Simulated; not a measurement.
Cartesian coordinates (Å):
SMILES: C1CC1N
```xyz
11

N      1.4640    -0.0212    -0.4489
C      0.3164     0.0672     0.4039
C     -0.9060     0.7069    -0.1726
C     -0.8628    -0.7769     0.0395
H      2.0622    -0.7908    -0.1750
H      2.0151     0.8270    -0.4062
H      0.4755     0.2244     1.4711
H     -0.8260     1.0630    -1.1918
H     -1.5306     1.3043     0.4795
H     -1.4576    -1.2023     0.8380
H     -0.7543    -1.3989    -0.8397
```
Charge 0, multiplicity 1.

Computed with frozen-core CCSD(T)/cc-pVTZ // PBE0-D4/def2-TZVP run with an electronic-structure code.

```json
{
  "HF energy": "-172.14929 Ha",
  "MP2 correlation energy": "-0.72599 Ha"
}
```

Estimate the CCSD correlation energy, the (T) correction, the total energy and the T1 diagnostic.


* **CCSD correlation energy**: -0.75905 Ha
* **(T) correction**: -0.03095 Ha
* **CCSD(T) total energy**: -172.93929 Ha
* **T1 diagnostic**: 0.008
